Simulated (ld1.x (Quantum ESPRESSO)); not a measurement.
# Pseudopotential generation for Tc: RRKJ, LDA (PZ), scalar-relativistic.

ld1.x (Quantum ESPRESSO) 7.5 input, shortened:

```
&input
   title='Tc', zed=43., rel=1, dft='PZ', iswitch=3,
   config='[Kr] 4d5 5s1 5p0'
 /
 &inputp
   pseudotype=2, tm=.false., lloc=-1, rcloc=1.45,
   nlcc=.false.
 /
3
5S  1  0   1.00   0.00  2.65  2.65  0.0
4P  2  1   6.00   0.00  1.90  1.90  0.0
4D  3  2   5.00   0.00  1.90  1.90  0.0
 &test
   configts(1)='4p6 4d5 5s1 5p0'
 /
```

All-electron outer shells of the reference configuration (LDA (PZ), scalar-relativistic, ld1.x):

```
shell  level (eV)  outermost node (bohr)  outermost maximum (bohr)
   4s      -81.03                   0.50                      0.95
   4p      -53.04                   0.51                      1.03
   4d      -14.31                   0.50                      1.27
   5s      -11.73                   1.27                      2.62
   5p       -7.09                   1.44                      3.24
```

Question: Is a potential produced?

Answer: No. ld1.x (Quantum ESPRESSO) 7.5 stopped with "compute_phi: phi has nodes before r_c": the RRKJ expansion in Bessel functions gave a pseudo-wave with a node inside its radius. Before that it printed "This function has    1 nodes for 0 < r <    2.622".

Timing: the run behind this lasted 0.08 s of wall time on one thread (processor not recorded).
